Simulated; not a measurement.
Consider the ligand exchange at the Si–O bond: `FCB(Cl)O[SiH3]` + `OC1[SiH2]S1` → `[SiH3]OC1[SiH2]S1` + `OB(Cl)CF`.

Program: an electronic-structure code. Geometries: PBE0-D4/def2-TZVP. ΔE: electronic, gas phase. CBS: MP2 limit from def2 TZ/QZ plus the TZ coupled-cluster correction, frozen cores. Functionals use def2-TZVPP. Each species was taken in one conformer, which may not be the lowest.

`FCB(Cl)O[SiH3]`:

Cartesian coordinates in Å:
```
F 0.927 -0.569 2.412
C 0.066 -1.296 1.612
B -0.232 -0.593 0.238
Cl -1.330 -1.451 -0.869
O 0.297 0.582 -0.101
Si 0.177 1.556 -1.447
H 0.502 -2.289 1.442
H -0.869 -1.461 2.163
H 1.024 2.736 -1.172
H 0.673 0.823 -2.636
H -1.235 1.962 -1.641
```

`OC1[SiH2]S1`:

Cartesian coordinates in Å:
```
O -0.397 -1.475 0.674
C 0.227 -0.250 0.555
Si -0.362 0.918 -0.752
S 1.483 -0.053 -0.847
H 0.232 -2.117 1.020
H 0.657 0.135 1.478
H -1.455 0.465 -1.638
H -0.386 2.375 -0.490
```

`[SiH3]OC1[SiH2]S1`:

Cartesian coordinates in Å:
```
Si 1.265 1.084 -0.852
O 0.686 0.714 0.650
C -0.605 0.228 0.816
Si -1.058 -1.532 0.395
S -0.851 -0.794 2.339
H 2.679 1.473 -0.662
H 0.494 2.202 -1.459
H 1.148 -0.103 -1.744
H -1.359 1.013 0.757
H -2.408 -1.883 -0.103
H 0.011 -2.403 -0.137
```

`OB(Cl)CF`:

Cartesian coordinates in Å:
```
O -0.293 -1.542 -0.738
B -0.540 -0.516 0.102
Cl -1.946 -0.639 1.135
C 0.402 0.752 0.155
F 0.015 1.708 1.069
H 0.490 -1.430 -1.285
H 0.444 1.224 -0.836
H 1.428 0.443 0.398
```

(1) Is it downhill or uphill in electronic energy at CCSD(T)/CBS, and by how much? (An estimate is asked.)

(2) What do these levels give: r2SCAN-D4, ωB97X-V, ωB97M-V, B2PLYP, r2SCAN, PBE0, HF/def2-TZVPP, MP2/def2-TZVPP, HF/def2-QZVPP, SCS-MP2/def2-QZVPP, MP2/CBS(def2), CCSD/CBS(def2)? (Best estimate.)

Largest T1 diagnostic among the species: 0.014.

Answers

(1) Computed: Uphill: ΔE = +19.7 kJ/mol.

(2) The program gave: r2SCAN-D4 18.9, ωB97X-V 18.6, ωB97M-V 18.3, B2PLYP 20.1, r2SCAN 19.3, PBE0 18.9, HF/def2-TZVPP 28.3, MP2/def2-TZVPP 17.6, HF/def2-QZVPP 28.5, SCS-MP2/def2-QZVPP 20.0, MP2/CBS(def2) 18.9, CCSD/CBS(def2) 21.0 kJ/mol.

In def2-TZVPP, CCSD(T) changes the Hartree–Fock value by −9.9 kJ/mol (the triples alone add −1.3 kJ/mol) and MP2 changes it by −10.8 kJ/mol.

Wall times of runs on species here (8 to 11 atoms): PBE0-D4/def2-TZVPP single point (4 runs), 3 to 4.8 s each on 2 to 4 threads; wB97X-V/def2-TZVPP single point (4 runs), 8 to 12 s each on 2 to 4 threads; B97M-V/def2-TZVPP single point (2 runs), 10 to 11 s each on 2 threads; MP2/def2-QZVPP single point (4 runs), 19 to 30 s each on 2 to 4 threads; PBE0-D4/def2-TZVP relaxation (4 runs), 33 to 54 s each on 2 to 4 threads; CCSD(T)/def2-TZVPP single point (4 runs), 63 s to 3.9 min each on 2 to 4 threads. They ran on Arm Neoverse V1 or Arm Neoverse V2. The hosts were shared, and the program was a development build.
